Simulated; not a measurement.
Numerical settings for the polonium ion Po+, [Hg] 6p3. Method: Dirac Kohn-Sham, LDA (Slater exchange, Perdew-Wang correlation), spin-unpolarised, spherical densities, point nucleus; open shells fill j = l - 1/2 first; computed with a radial shooting solver on a logarithmic mesh with Libxc functionals. The defaults (mesh step 0.008 in ln r, mesh end at 40 bohr or more with all orbitals vanishing there, Anderson mixing 0.5 over 9 steps, residual threshold near 1e-9 with the energy settled to 1e-9 hartree or 1e-11 of itself, here a cap of 74 iterations) give E = -22235.711 hartree and 6p3/2 at -12.063 eV in 15 iterations. Run on one thread of a shared host, so times are rough (Arm Neoverse V1): 0.21 s of CPU time, 0.21 s wall, 15 iterations on 2648 mesh points. Changes against that run (0 stands for a change within the tolerance of the run):

[
 {"setting": "mesh step in ln r 0.03", "iterations": "15", "converged": "yes", "E (mhartree)": "+0.0162", "e(6p3/2) (meV)": "0", "CPU (s)": "0.07"},
 {"setting": "mesh step in ln r 0.02", "iterations": "15", "converged": "yes", "E (mhartree)": "+0.00142", "e(6p3/2) (meV)": "0", "CPU (s)": "0.1"},
 {"setting": "mesh step in ln r 0.012", "iterations": "15", "converged": "yes", "E (mhartree)": "0", "e(6p3/2) (meV)": "0", "CPU (s)": "0.16"},
 {"setting": "residual threshold 1e-05", "iterations": "11", "converged": "yes", "E (mhartree)": "0", "e(6p3/2) (meV)": "-0.0525", "CPU (s)": "0.18"},
 {"setting": "residual threshold 1e-13", "iterations": "32", "converged": "yes", "E (mhartree)": "0", "e(6p3/2) (meV)": "0", "CPU (s)": "0.31"},
 {"setting": "mixing 2.5", "iterations": "17", "converged": "yes", "E (mhartree)": "0", "e(6p3/2) (meV)": "0", "CPU (s)": "0.24"},
 {"setting": "linear mixing, mixing 0.8", "iterations": "74", "converged": "no", "E (mhartree)": "0", "e(6p3/2) (meV)": "0", "CPU (s)": "0.86"},
 {"setting": "linear mixing, mixing 0.5", "iterations": "30", "converged": "yes", "E (mhartree)": "0", "e(6p3/2) (meV)": "0", "CPU (s)": "0.33"},
 {"setting": "mixing history 2", "iterations": "17", "converged": "yes", "E (mhartree)": "0", "e(6p3/2) (meV)": "0", "CPU (s)": "0.23"},
 {"setting": "iteration cap 3", "iterations": "3", "converged": "no", "E (mhartree)": "+34", "e(6p3/2) (meV)": "-595", "CPU (s)": "0.06"}
]

No run marked as converged misses the energy by more than 1 mhartree. A mesh that ends early acts as a hard wall.
